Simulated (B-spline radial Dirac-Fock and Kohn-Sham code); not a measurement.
Magnetic form factor of the 4d shell of Ds⁷³⁺

System: darmstadtium as Ds⁷³⁺, 1s2 2s2 2p6 3s2 3p6 3d10 4s2 4p6 4d1 (predicted ground configuration).

The run's input, task.json:

```json
{"items": [{
  "Z": 110,
  "q": 73,
  "cfg": [[1, 0, 2], [2, 0, 2], [2, 1, 6], [3, 0, 2], [3, 1, 6], [3, 2, 10], [4, 0, 2], [4, 1, 6], [4, 2, 1]],
  "A": 282,
  "rrms": 6.0522,
  "do": ["scatter"],
  "s": [0.0, 0.1, 0.11, 0.13, 0.15, 0.17, 0.2, 0.23, 0.27, 0.31, 0.36, 0.42, 0.48, 0.56, 0.64, 0.74, 0.86, 0.99, 1.15, 1.33, 1.54, 1.77, 2.05],
  "pz": [0, 0.1, 0.2, 0.3, 0.4, 0.5, 0.6, 0.8, 1.0, 1.2, 1.4, 1.6, 1.8, 2.0, 2.5, 3.0, 4.0, 5.0, 7.0, 10.0, 15.0, 20.0, 30.0, 40.0, 60.0, 100.0],
  "hv_scatter": [1000, 5000, 10000, 20000, 30000, 50000, 100000, 200000]
}]}
```

Command: `python xray_run.py task.json out`

Calculated with a radial B-spline solver, using configuration-average Dirac-Fock orbitals. ⟨j_K⟩ is the integral of the 4d radial density with the spherical Bessel function j_K(4πsr), s = sin θ/λ.

```
s (Å⁻¹)    ⟨j0⟩    ⟨j2⟩    ⟨j4⟩
      0  1.0000  0.0000  0.0000
    0.1  0.9953  0.0019  0.0000
   0.11  0.9943  0.0023  0.0000
   0.13  0.9920  0.0032  0.0000
   0.15  0.9894  0.0042  0.0000
   0.17  0.9864  0.0054  0.0000
    0.2  0.9812  0.0075  0.0000
   0.23  0.9752  0.0099  0.0000
   0.27  0.9660  0.0135  0.0001
   0.31  0.9554  0.0177  0.0001
   0.36  0.9402  0.0236  0.0002
   0.42  0.9194  0.0317  0.0004
   0.48  0.8959  0.0408  0.0006
   0.56  0.8607  0.0542  0.0011
   0.64  0.8216  0.0688  0.0019
   0.74  0.7680  0.0883  0.0033
   0.86  0.6985  0.1127  0.0057
   0.99  0.6190  0.1391  0.0094
   1.15  0.5192  0.1696  0.0158
   1.33  0.4095  0.1988  0.0255
   1.54  0.2923  0.2230  0.0397
```

Radial moments of the shell: ⟨r²⟩ = 0.06428, ⟨r⁴⟩ = 0.006014, ⟨r⁶⟩ = 0.0007288 in powers of bohr.
